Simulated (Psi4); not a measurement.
Psi4 was given this input:
```
memory 2 GB

molecule mol {
-1 2
  Br    0.700400    0.000000    0.000000
  H    -0.700400    0.000000    0.000000
}

set basis 6-31g*
set reference uks
set scf_type pk
set puream true
set d_convergence 1e-8
set dft_radial_points 99
set dft_spherical_points 590

energy('wb97x-v')
print_variables()
```

Task: What is the computed <S^2> (WB97X-V/6-31G* (Psi4))?

Result: 0.752

Task: What is the nuclear repulsion energy at this geometry, whatever the functional and basis?

Result: 13.2219 Eh

Task: What is the computed number of basis functions (WB97X-V/6-31G*)?

Result: 34

A gas-phase anion may not be bound at this level; its electronic properties then depend on the basis.

The <S^2> belongs to the state on which the SCF converged, which isn't shown to be the lowest.
